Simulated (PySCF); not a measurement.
Finite-field polarisability of Rb⁻ (rubidium, charge -1)

[Kr] 5s2, closed-shell 1S. Calculation: PySCF 2.14, in x2c-TZVPPall with one added diffuse shell each of s, p, d, f type (9s7p7d3f1g, 95 functions); the spin-free X2C one-electron Hamiltonian (Gaussian nucleus). Frozen: [Ar] 3d10. Energy changes in a uniform field (μhartree):

```
axis   F (au)        HF       MP2      CCSD   CCSD(T)
   x  0.00032  -101.140   -73.191   -79.471   -78.795
   x  0.00064  -407.749  -295.327  -320.485  -317.992
```

Task: Derive α along x at CCSD(T) from the two fields.

Result: With ΔE = −αF²/2 − γF⁴/24, α = −(16 ΔE(F) − ΔE(2F))/(6F²) = 1534 bohr³.

Task: And the mean polarisability at each level?

Result: HF 1970, MP2 1425, CCSD 1548, CCSD(T) 1534 bohr³.

The polarisability of an anion needs two sets of diffuse s and p functions; this basis lacks them, so these values show the method and not the converged property.
